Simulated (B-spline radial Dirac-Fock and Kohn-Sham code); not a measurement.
# Magnetic form factor of the 4f shell of Fm⁴⁴⁺

System: Fm⁴⁴⁺, 1s2 2s2 2p6 3s2 3p6 3d10 4s2 4p6 4d10 4f10.

Method: Dirac-Fock densities. Computed with a B-spline atomic structure program. ⟨j_K⟩ is the integral of the 4f radial density with the spherical Bessel function j_K(4πsr), s = sin θ/λ.

Hund's rules give S = 2, L = 6, J = 8 for 4f10, so g = 1.250, and the dipole approximation is F = ⟨j0⟩ + C₂⟨j2⟩ with C₂ = (2 − g)/g = 0.600.

| s (Å⁻¹) | ⟨j0⟩ | ⟨j2⟩ | ⟨j4⟩ | ⟨j6⟩ | F (dipole) |
| --- | --- | --- | --- | --- | --- |
| 0 | 1.0000 | 0.0000 | 0.0000 | 0.0000 | 1.0000 |
| 0.03 | 0.9994 | 0.0002 | 0.0000 | 0.0000 | 0.9995 |
| 0.04 | 0.9989 | 0.0004 | 0.0000 | 0.0000 | 0.9992 |
| 0.05 | 0.9983 | 0.0007 | 0.0000 | 0.0000 | 0.9987 |
| 0.07 | 0.9968 | 0.0013 | 0.0000 | 0.0000 | 0.9975 |
| 0.09 | 0.9946 | 0.0021 | 0.0000 | 0.0000 | 0.9959 |
| 0.11 | 0.9920 | 0.0032 | 0.0000 | 0.0000 | 0.9939 |
| 0.14 | 0.9871 | 0.0052 | 0.0000 | 0.0000 | 0.9902 |
| 0.18 | 0.9787 | 0.0085 | 0.0000 | 0.0000 | 0.9838 |
| 0.23 | 0.9655 | 0.0137 | 0.0001 | 0.0000 | 0.9737 |
| 0.3 | 0.9419 | 0.0229 | 0.0002 | 0.0000 | 0.9557 |
| 0.38 | 0.9084 | 0.0359 | 0.0005 | 0.0000 | 0.9299 |
| 0.49 | 0.8522 | 0.0572 | 0.0014 | 0.0000 | 0.8865 |
| 0.62 | 0.7736 | 0.0858 | 0.0034 | 0.0001 | 0.8251 |
| 0.79 | 0.6580 | 0.1253 | 0.0081 | 0.0003 | 0.7332 |
| 1.01 | 0.5013 | 0.1724 | 0.0184 | 0.0012 | 0.6048 |
| 1.29 | 0.3163 | 0.2145 | 0.0381 | 0.0042 | 0.4450 |

Radial moments of the shell: ⟨r²⟩ = 0.09012, ⟨r⁴⟩ = 0.01308, ⟨r⁶⟩ = 0.002800 in powers of bohr.
